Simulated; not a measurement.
N4+, 3 electrons, occupied as [He] 2s1. Method: scalar-relativistic Kohn-Sham, LDA (Slater exchange, Perdew-Wang correlation), spin-polarised, spherical densities, finite nucleus; open shells are filled with parallel spins first; Fermi nuclear charge, rms radius 2.5582 fm; computed with a radial shooting solver on a logarithmic mesh with Libxc functionals.

Normalised radial functions P(r) = r R(r), r in bohr:

r	1s up	1s down	2p up
0.01587	0.4990	0.4988	0.0038
0.02134	0.6455	0.6453	0.0067
0.02869	0.8243	0.8240	0.0118
0.03858	1.0343	1.0340	0.0206
0.05186	1.2678	1.2675	0.0355
0.06973	1.5065	1.5062	0.0605
0.09375	1.7176	1.7174	0.1009
0.126	1.8539	1.8540	0.1643
0.1695	1.8613	1.8619	0.2591
0.2278	1.6984	1.6996	0.3918
0.3063	1.3661	1.3673	0.5615
0.4118	0.9299	0.9299	0.7511
0.5537	0.5080	0.5058	0.9192
0.7444	0.2073	0.2046	0.9996
1.001	0.0572	0.0558	0.9241
1.356	0.0088	0.0085	0.6758
1.824	0.0007	0.0007	0.3666
2.452	0.0000	0.0000	0.1327
3.297	0.0000	0.0000	0.0281

1s up: eigenvalue -476.87 eV, 0 radial nodes, <r> = 0.230 bohr, 90 % of the charge inside 0.411 bohr. 1s down: eigenvalue -475.46 eV, 0 radial nodes, <r> = 0.229 bohr, 90 % of the charge inside 0.410 bohr. 2p up (empty): eigenvalue -79.201 eV, 0 radial nodes, <r> = 0.956 bohr, 90 % of the charge inside 1.54 bohr.

Run time: the run behind this took 0.08 s (wall time) on one thread of Arm Neoverse N1. The host was shared with other jobs.
